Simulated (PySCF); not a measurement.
Spin-rotation constants: SMILES CC(C)n1ncc([SiH3])n1, C5H11N3Si

Geometry:
```json
{"atom": "C1", "x (Å)": "-2.285", "y (Å)": "-0.621", "z (Å)": "-0.919"}
{"atom": "C2", "x (Å)": "-1.517", "y (Å)": "0.464", "z (Å)": "-0.169"}
{"atom": "C3", "x (Å)": "-2.210", "y (Å)": "0.844", "z (Å)": "1.137"}
{"atom": "N4", "x (Å)": "-0.188", "y (Å)": "-0.009", "z (Å)": "0.121"}
{"atom": "N5", "x (Å)": "0.036", "y (Å)": "-1.071", "z (Å)": "0.856"}
{"atom": "C6", "x (Å)": "1.353", "y (Å)": "-1.173", "z (Å)": "0.893"}
{"atom": "C7", "x (Å)": "1.909", "y (Å)": "-0.123", "z (Å)": "0.146"}
{"atom": "Si8", "x (Å)": "3.689", "y (Å)": "0.323", "z (Å)": "-0.211"}
{"atom": "N9", "x (Å)": "0.884", "y (Å)": "0.589", "z (Å)": "-0.324"}
{"atom": "H10", "x (Å)": "-2.340", "y (Å)": "-1.518", "z (Å)": "-0.307"}
{"atom": "H11", "x (Å)": "-3.292", "y (Å)": "-0.281", "z (Å)": "-1.142"}
{"atom": "H12", "x (Å)": "-1.783", "y (Å)": "-0.865", "z (Å)": "-1.853"}
{"atom": "H13", "x (Å)": "-1.382", "y (Å)": "1.347", "z (Å)": "-0.802"}
{"atom": "H14", "x (Å)": "-3.213", "y (Å)": "1.210", "z (Å)": "0.938"}
{"atom": "H15", "x (Å)": "-1.651", "y (Å)": "1.621", "z (Å)": "1.653"}
{"atom": "H16", "x (Å)": "-2.270", "y (Å)": "-0.029", "z (Å)": "1.783"}
{"atom": "H17", "x (Å)": "1.841", "y (Å)": "-1.961", "z (Å)": "1.428"}
{"atom": "H18", "x (Å)": "4.021", "y (Å)": "1.584", "z (Å)": "0.456"}
{"atom": "H19", "x (Å)": "4.511", "y (Å)": "-0.765", "z (Å)": "0.329"}
{"atom": "H20", "x (Å)": "3.883", "y (Å)": "0.444", "z (Å)": "-1.656"}
```

Computed with GIAO HF/pcSseg-1 magnetisability, rotational g tensor and spin-rotation constants, non-relativistic, gas phase in PySCF 2.14.0. Geometry: GFN2-xTB.

(1) Give the nuclear spin-rotation constants along the inertial axes (H = +C I·J) beside the isotropic shieldings.

Results:

(1) Rotational constants 3.7131, 0.7057, 0.6848 GHz. A star marks the isotopologue with that one atom substituted, in its own axes.
| atom | isotope | Caa (kHz) | Cbb (kHz) | Ccc (kHz) | mean (kHz) | σ (ppm) |
| --- | --- | --- | --- | --- | --- | --- |
| N4 | 14N | 0.831 | 0.123 | 0.059 | 0.338 | -44.1 |
| N5 | 14N | 0.948 | 0.197 | 0.029 | 0.392 | -112.9 |
| N9 | 14N | 1.254 | 0.161 | 0.040 | 0.485 | -147.7 |
| H10 | 1H | -0.375 | 0.014 | -0.073 | -0.144 | 30.0 |
| H11 | 1H | 0.023 | -0.071 | -0.076 | -0.041 | 30.9 |
| H12 | 1H | -0.280 | -0.079 | -0.008 | -0.122 | 30.7 |
| H13 | 1H | -0.359 | 0.037 | -0.069 | -0.130 | 27.4 |
| H14 | 1H | 0.019 | -0.070 | -0.076 | -0.042 | 30.9 |
| H15 | 1H | -0.273 | -0.076 | -0.013 | -0.121 | 30.7 |
| H16 | 1H | -0.376 | 0.013 | -0.072 | -0.145 | 30.0 |
| H17 | 1H | -0.233 | 0.057 | -0.073 | -0.083 | 23.9 |
| H18 | 1H | -0.316 | -0.046 | 0.005 | -0.119 | 27.8 |
| H19 | 1H | -0.172 | -0.003 | -0.065 | -0.080 | 27.9 |
| H20 | 1H | -0.327 | -0.031 | -0.007 | -0.122 | 27.8 |
| C1 | 13C* | 0.525 | 0.106 | 0.088 | 0.240 | 168.8 |
| C2 | 13C* | 0.615 | 0.127 | 0.136 | 0.293 | 141.2 |
| C6 | 13C* | 1.352 | 0.331 | 0.112 | 0.598 | 42.6 |
| C7 | 13C* | 1.713 | 0.258 | 0.091 | 0.687 | 52.0 |
| Si8 | 29Si* | -1.768 | -0.348 | -0.340 | -0.819 | 466.3 |

For the geometry as given, no vibrational averaging.

Cost: the PySCF run behind this (20 atoms in its input) needed 31 s of wall time on one thread of Arm Neoverse V2, with a peak memory of 0.96 GiB. The host was shared with other jobs, which can slow a run.
